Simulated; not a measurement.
U4+, 88 electrons, occupied as [Rn] 5f2. Method: Dirac Kohn-Sham, PBE, spin-unpolarised, spherical densities, finite nucleus; open shells are shared between the two j in proportion to 2j + 1; Fermi nuclear charge, rms radius 5.8571 fm; computed with a radial shooting solver on a logarithmic mesh with Libxc functionals.

Radial electron density D(r) = 4 pi r^2 rho(r):

```
   r/bohr * D(r) (the largest magnitude, 176, reaches the edge; | marks zero)
0.0007404 |    *
 0.001003 |      *
  0.00136 |          *
 0.001828 |              *
 0.002478 |                    *
 0.003358 |                           *
 0.004551 |                                   *
 0.006168 |                                         *
  0.00836 |                                            *
  0.01124 |                                          *
  0.01523 |                                       *
  0.02064 |                                       *
  0.02798 |                                              *
  0.03792 |                                                      *
  0.05139 |                                                    *
  0.06909 |                                            *
  0.09364 |                                                *
   0.1269 |                                                    *
    0.172 |                                      *
   0.2331 |                                  *
   0.3159 |                                     *
   0.4281 |                     *
   0.5756 |            *
   0.7801 |         *
    1.057 |     *
    1.433 |  *
    1.942 | *
    2.632 *
    3.538 *
    4.795 *
```

D(r) has 4 maxima, at r = 0.00884, 0.0421, 0.117, 0.292 bohr, and minima at 0.0180, 0.0742, 0.208 bohr, inside which lie 2.07, 10.90, 30.13 electrons.

Time and hardware: the calculation behind this took 0.23 s on one thread (processor not recorded).
